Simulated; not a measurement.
Species: the thorium ion Th47+. Configuration: [Kr] 4d7.

Calculated with a radial shooting solver on a logarithmic mesh with Libxc functionals: Dirac Kohn-Sham, relativistic LDA (MacDonald-Vosko exchange, VWN5 correlation), spin-unpolarised, spherical densities, finite nucleus; open shells fill j = l - 1/2 first; Fermi nuclear charge, rms radius 5.7848 fm.

Energy parts (hartree):
total: -24952.5847
kinetic: 30332.0495
electron-nucleus: -60384.4194
Hartree: 5390.5470
exchange-correlation: -290.7619

Orbitals (lengths in bohr, moments of r in powers of bohr; r(90%) holds 90 % of the orbital's charge):
\begin{tabular}{lrrrr}
orbital & occ. & eigenvalue (hartree) & <1/r> & r(90%) \\ \hline
1s1/2 & 2 & -4081.404 & 117.1 & 0.0262 \\
2s1/2 & 2 & -824.0316 & 29.50 & 0.0927 \\
2p1/2 & 2 & -798.0264 & 29.46 & 0.0805 \\
2p3/2 & 4 & -673.8013 & 22.15 & 0.0935 \\
3s1/2 & 2 & -266.6870 & 10.87 & 0.223 \\
3p1/2 & 2 & -254.9223 & 10.78 & 0.215 \\
3p3/2 & 4 & -225.8503 & 8.859 & 0.238 \\
3d3/2 & 4 & -207.1051 & 8.746 & 0.213 \\
3d5/2 & 6 & -201.0747 & 8.348 & 0.219 \\
4s1/2 & 2 & -118.7486 & 5.070 & 0.440 \\
4p1/2 & 2 & -113.4949 & 4.990 & 0.438 \\
4p3/2 & 4 & -104.2887 & 4.327 & 0.474 \\
4d3/2 & 4 & -96.04756 & 4.206 & 0.466 \\
4d5/2 & 3 & -94.15957 & 4.068 & 0.475 \\
\end{tabular}

The highest occupied level is 4d5/2 at -2562.2 eV. For comparison, the ionisation energy in NIST's Atomic Spectra Database is 2598 eV (theoretical). In exact Kohn-Sham theory the highest level is minus the ionisation energy, but local and semilocal functionals leave it too shallow, through self-interaction and a potential that decays too fast; potentials with the right tail come closer. The density falls to 0.001 e/bohr^3 at r = 0.90 bohr.

Beside tabulated values, note that spin-unpolarised runs miss the spin-polarisation part of the exchange energy of open shells.

Run time: the calculation behind this needed 0.1 s (wall time) on one thread (processor not recorded).
